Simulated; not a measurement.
All-electron atom: Sg2+ in [Rn] 5f14 6d2 7s1 7p1 (not the ground configuration). Method: scalar-relativistic Kohn-Sham, PBE, spin-polarised, spherical densities, point nucleus; open shells are filled with parallel spins first (spin-orbit coupling, left out, can overturn this in heavy ions); computed with a radial shooting solver on a logarithmic mesh with Libxc functionals.

Local quantities along the radius. ELF = 1/(1 + alpha^2) is the electron localisation function; alpha = (tau - tau_W)/tau_unif compares the Pauli kinetic energy density with that of the uniform gas (summed over spins); s = |grad rho|/(2 (3 pi^2)^(1/3) rho^(4/3)) is the reduced gradient; -r V(r) is the screened charge that the Kohn-Sham potential of spin up presents (atomic units). tau is taken from the large components.

r (bohr)	ELF	alpha	s	-r V(r)
0.001229	1.000	0.02135	0.8941	105.0
0.001442	0.999	0.02460	0.8429	104.8
0.001692	0.999	0.02876	0.8011	104.6
0.001986	0.999	0.03417	0.7680	104.4
0.00233	0.998	0.04138	0.7433	104.1
0.002735	0.997	0.05120	0.7265	103.8
0.003209	0.996	0.06494	0.7176	103.4
0.003766	0.993	0.08466	0.7164	102.9
0.004384	0.988	0.1120	0.7220	102.4
0.005145	0.976	0.1554	0.7345	101.9
0.006037	0.953	0.2229	0.7520	101.2
0.007085	0.902	0.3294	0.7707	100.4
0.008314	0.802	0.4961	0.7823	99.56
0.009757	0.644	0.7428	0.7725	98.57
0.01145	0.473	1.056	0.7214	97.44
0.01344	0.360	1.334	0.6162	96.16
0.01577	0.335	1.408	0.4757	94.72
0.01836	0.395	1.239	0.3571	93.21
0.02154	0.524	0.9530	0.2910	91.43
0.02528	0.659	0.7186	0.2892	89.45
0.02967	0.739	0.5937	0.3314	87.23
0.03481	0.747	0.5826	0.3954	84.77
0.04085	0.669	0.7027	0.4573	82.05
0.04794	0.508	0.9834	0.4769	79.07
0.05626	0.368	1.310	0.4033	75.83
0.06602	0.368	1.311	0.2658	72.34
0.07686	0.500	1.000	0.1955	68.84
0.09019	0.653	0.7290	0.2282	64.91
0.1058	0.695	0.6617	0.3213	60.74
0.1242	0.589	0.8346	0.4129	56.39
0.1458	0.389	1.255	0.4022	51.87
0.1711	0.342	1.386	0.2428	47.28
0.2007	0.516	0.9678	0.1586	42.73
0.2356	0.683	0.6817	0.2328	38.20
0.2764	0.692	0.6664	0.3758	33.80
0.3218	0.540	0.9222	0.5079	29.80
0.3777	0.318	1.466	0.4889	25.80
0.4432	0.344	1.383	0.2743	22.09
0.5201	0.564	0.8796	0.2202	18.66
0.6103	0.643	0.7455	0.3092	15.44
0.7162	0.583	0.8458	0.4091	12.56
0.8405	0.496	1.007	0.4703	10.14
0.9863	0.470	1.062	0.5021	8.201
1.157	0.499	1.002	0.5602	6.699
1.347	0.509	0.9813	0.6713	5.603
1.581	0.448	1.109	0.8333	4.730
1.856	0.346	1.374	0.9785	4.087
2.178	0.310	1.491	1.024	3.638
2.555	0.376	1.288	1.028	3.338
2.999	0.461	1.081	1.171	3.101
3.519	0.464	1.074	1.540	2.867
4.13	0.366	1.317	2.197	2.664
4.846	0.212	1.929	3.338	2.547
5.642	0.087	3.242	5.379	2.491
6.621	0.021	6.875	9.925	2.390
7.77	0.003	19.05	20.75	2.246
9.118	0.000	72.30	49.83	2.126

On this mesh the ELF has minima near r = 0.016, 0.066, 0.17, 0.38, 2.2 bohr, which separate the shells, and maxima near 0.035 (0.75), 0.11 (0.70), 0.28 (0.69), 0.61 (0.64), 1.3 (0.51), 3.5 (0.46).

Cost: the run behind this took 0.57 s on one thread (processor not recorded).
